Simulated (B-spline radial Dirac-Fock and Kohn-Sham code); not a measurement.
## Th⁷⁺: input and output of one calculation

ΔSCF core binding energies without Breit or QED terms, calculated with a radial B-spline solver. Keys: rel is the Hamiltonian (dirac, or spin-free x2c and nr, where L3 and M5 stand for the whole 2p and 3d shells), method is hf or an exchange,correlation pair (spin-unpolarised, also for the hole states), nuc the nuclear model, radius_factor scales its radius, rmax is the box in bohr, h the logarithmic mesh step, order the B-spline order, points the quadrature points per cell, c_factor scales the speed of light, and damp, ndamp, maxit and tol steer the iteration. The run stops when the commutator error falls below 10·tol·max(1, Z/10), or the numerical noise floor, and the energy has settled to about 1e-8 Ha; the virial ratio is −V/T.

Input (task.json):

```json
{"items": [{"Z": 90, "q": 7, "cfg": [[1, 0, 2], [2, 0, 2], [2, 1, 6], [3, 0, 2], [3, 1, 6], [3, 2, 10], [4, 0, 2], [4, 1, 6], [4, 2, 10], [4, 3, 14], [5, 0, 2], [5, 1, 6], [5, 2, 10], [6, 0, 2], [6, 1, 3]], "A": 232, "rrms": 5.7848, "do": "settings", "holes": ["K", "L3", "M5"],
  "settings": [{"rel": "dirac", "method": "hf", "nuc": "fermi", "radius_factor": 1.0, "rmax": 5.0, "h": 0.3, "order": 8, "points": 10, "c_factor": 1.0, "maxit": 65, "damp": 0.5, "ndamp": 3, "tol": 1e-08}]}]}
```

Command: `python xray2_run.py task.json out`

Ground-state iterations:

```
iter   energy (Ha)        error
   1   -26487.83352112  3.28e+00
   2   -26498.86380480  3.87e-01
   3   -26500.10038882  1.18e-01
   4   -26500.20665087  4.21e-02
   5   -26500.22278435  1.09e-02
   6   -26500.22375222  3.34e-03
   7   -26500.22384007  3.08e-04
   8   -26500.22384106  3.61e-05
   9   -26500.22384107  1.37e-06
  10   -26500.22384107  1.35e-07
```

The ground state converged in 10 iterations, with total energy -26500.22384 Ha, virial ratio 1.82735 and highest orbital energy -95.42 eV. ΔSCF binding energies: K (1s) 110416.0 eV, L3 (2p3/2) 16445.7 eV, M5 (3d5/2) 3430.6 eV.

One setting is outside the advised range (box too small), but here it does no visible harm: the result matches the run with default settings.
